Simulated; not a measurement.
Someone meant to run the program with MP2/STO-3G on C$_{6}$H$_{6}$, charge +1, doublet (typed; the unrestricted solution is spin-contaminated), geometry from GFN2-xTB (a state made from the parent by changing its charge; the spin is typed, not shown lowest).

The program was given this input:
Input:
```yaml
crystal:
  periodic: [false, false, false]
  atoms:
    - {symbol: C, position_ang: [-0.76596115, 1.13457554, 0.04321457]}
    - {symbol: C, position_ang: [-1.36282008, -0.12550981, -0.05286156]}
    - {symbol: C, position_ang: [-0.61165995, -1.29037458, 0.00180888]}
    - {symbol: C, position_ang: [0.76596115, -1.13457554, -0.04321457]}
    - {symbol: C, position_ang: [1.36282008, 0.12550981, 0.05286156]}
    - {symbol: C, position_ang: [0.61165995, 1.29037458, -0.00180888]}
    - {symbol: H, position_ang: [-1.38048513, 2.00817218, 0.23976822]}
    - {symbol: H, position_ang: [-2.42662031, -0.20356231, -0.25702087]}
    - {symbol: H, position_ang: [-1.07254586, -2.26329428, -0.06190391]}
    - {symbol: H, position_ang: [1.38048513, -2.00817218, -0.23976822]}
    - {symbol: H, position_ang: [2.42662031, 0.20356231, 0.25702087]}
    - {symbol: H, position_ang: [1.07254586, 2.26329428, 0.06190391]}
basis:
  gaussian:
    orbitals: STO-3G
total_charge: 1
correlation: {method: mp2}
```

The log (banner, timings and long lists left out):

```
Functional definition: HF
516 factors; integrals over basis functions are off by at most 2.9e-5 eV
mean field evaluation 1: about -6192.8630 eV, gradient 1.6e1 eV
mean field evaluation 2: about -6193.0928 eV, gradient 1.6e1 eV
mean field evaluation 4: about -6194.1390 eV, gradient 1.5e0 eV
mean field evaluation 8: about -6194.1454 eV, gradient 5.0e-5 eV
mean field evaluation 16: about -6193.6721 eV, gradient 5.4e-6 eV
mean field evaluation 32: about -6194.1449 eV, gradient 1.5e-1 eV
mean field -6194.14536570 eV, -227.6306436471 hartree, gradient 1.6e-6 eV, S^2 0.750000; 6 other end points of the search recorded, 0 dependent functions left out
mean field evaluation 64: about -6193.4559 eV, gradient 5.3e0 eV
mean field evaluation 96: about -6194.1787 eV, gradient 7.9e-1 eV
6 core orbitals not correlated
reference -6194.14536570 eV, -227.6306436471 hartree; 15, 14 occupied and 15, 16 virtual orbitals, 516 factors
second order -9.11176824 eV of doubles, -0.13610788 eV of singles
Total energy: -6203.39324182 eV, -227.9704968260 hartree
```

### Question
Why isn't this the intended calculation, and what should change?

### Answer
The magnetization block was left out for an open shell. The run ends without an error, but with the result of another method (restricted open-shell): -227.97050 Eh against -227.95909 Eh for the correct input (-7.16 kcal/mol). Signs: <S^2> 0.75 in place of 0.92. Mend: spin_polarized with the unpaired electrons.
```diff
 total_charge: 1
+magnetization: {spin_polarized: true, initial_magnetization: 1}
 correlation: {method: mp2}
```
